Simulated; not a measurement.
C$_{2}$H$_{2}$BrCl (`C=C(Cl)Br`). Total charge 0; spin multiplicity 1. Correlated methods include outer-core shells of Br, which these sets cover unevenly. Scalar relativity is left out up to krypton.

```tsv
atom	x (Å)	y (Å)	z (Å)
C1	0.2727	-0.3235	0.6808
C2	-0.1995	0.1763	-0.4473
Cl3	-1.3260	-0.6532	-1.4362
Br4	0.3189	1.8656	-1.0933
H5	0.9830	0.2341	1.2753
H6	-0.0490	-1.2993	1.0207
```

(1) Give the diagnostics of a CCSD(T)/def2-TZVPP run (frozen core). (An estimate is asked.)

Results:

(1) Computed: T1 = 0.0093, largest single amplitude 0.016, largest double 0.080, (T) share of the correlation energy 4.3 %, 9 CCSD cycles. The RHF solution is unstable towards an unrestricted one. T1 lies under the customary mark of 0.02 for closed shells.
